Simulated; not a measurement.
Fm+, 99 electrons, occupied as [Rn] 5f11 7s1 7p1 (not the ground configuration).

All-electron calculation, Dirac Kohn-Sham, LDA (Slater exchange, Perdew-Wang correlation), spin-unpolarised, spherical densities, point nucleus; open shells fill j = l - 1/2 first. Program: a radial shooting solver on a logarithmic mesh with Libxc functionals.

Energy parts (hartree):
part                       energy
total                 -34905.6746
kinetic                45257.1297
electron-nucleus      -92429.2730
Hartree                12810.3032
exchange-correlation    -543.8346

Orbitals (lengths in bohr, moments of r in powers of bohr; r(90%) holds 90 % of the orbital's charge):
1s1/2: occ. 2; eigenvalue (hartree) -5235.983; r(90%) 0.0224; <r^4> 1.232e-07
2s1/2: occ. 2; eigenvalue (hartree) -1010.670; r(90%) 0.0788; <r^4> 0.00001598
2p1/2: occ. 2; eigenvalue (hartree) -976.7360; r(90%) 0.0677; <r^4> 8.904e-06
2p3/2: occ. 4; eigenvalue (hartree) -761.7455; r(90%) 0.0828; <r^4> 0.00001969
3s1/2: occ. 2; eigenvalue (hartree) -262.0112; r(90%) 0.191; <r^4> 0.0005687
3p1/2: occ. 2; eigenvalue (hartree) -246.6682; r(90%) 0.184; <r^4> 0.0004751
3p3/2: occ. 4; eigenvalue (hartree) -196.0500; r(90%) 0.212; <r^4> 0.0008446
3d3/2: occ. 4; eigenvalue (hartree) -172.7270; r(90%) 0.188; <r^4> 0.0005224
3d5/2: occ. 6; eigenvalue (hartree) -163.0145; r(90%) 0.196; <r^4> 0.0006118
4s1/2: occ. 2; eigenvalue (hartree) -70.18418; r(90%) 0.400; <r^4> 0.01109
4p1/2: occ. 2; eigenvalue (hartree) -63.12852; r(90%) 0.400; <r^4> 0.01107
4p3/2: occ. 4; eigenvalue (hartree) -49.37697; r(90%) 0.454; <r^4> 0.01844
4d3/2: occ. 4; eigenvalue (hartree) -38.46428; r(90%) 0.456; <r^4> 0.01841
4d5/2: occ. 6; eigenvalue (hartree) -36.02789; r(90%) 0.472; <r^4> 0.02104
4f5/2: occ. 6; eigenvalue (hartree) -21.63299; r(90%) 0.464; <r^4> 0.01956
4f7/2: occ. 8; eigenvalue (hartree) -20.95610; r(90%) 0.472; <r^4> 0.02084
5s1/2: occ. 2; eigenvalue (hartree) -16.52896; r(90%) 0.798; <r^4> 0.1799
5p1/2: occ. 2; eigenvalue (hartree) -13.62274; r(90%) 0.829; <r^4> 0.2080
5p3/2: occ. 4; eigenvalue (hartree) -10.03595; r(90%) 0.946; <r^4> 0.3522
5d3/2: occ. 4; eigenvalue (hartree) -5.84236; r(90%) 1.06; <r^4> 0.5406
5d5/2: occ. 6; eigenvalue (hartree) -5.31244; r(90%) 1.10; <r^4> 0.6304
5f5/2: occ. 6; eigenvalue (hartree) -0.72781; r(90%) 1.68; <r^4> 3.925
5f7/2: occ. 5; eigenvalue (hartree) -0.65172; r(90%) 1.75; <r^4> 4.642
6s1/2: occ. 2; eigenvalue (hartree) -2.69310; r(90%) 1.76; <r^4> 4.272
6p1/2: occ. 2; eigenvalue (hartree) -1.81913; r(90%) 1.99; <r^4> 6.797
6p3/2: occ. 4; eigenvalue (hartree) -1.24668; r(90%) 2.38; <r^4> 14.05
7s1/2: occ. 1; eigenvalue (hartree) -0.44055; r(90%) 4.68; <r^4> 205.4
7p1/2: occ. 1; eigenvalue (hartree) -0.28519; r(90%) 5.75; <r^4> 465.0
7p3/2: occ. 0; eigenvalue (hartree) -0.22912; r(90%) 6.65; <r^4> 835.6

The highest occupied level is 7p1/2 at -7.760 eV. The density falls to 0.001 e/bohr^3 at r = 4.87 bohr.

Cost: the run behind this took 0.25 s on one thread (processor not recorded).
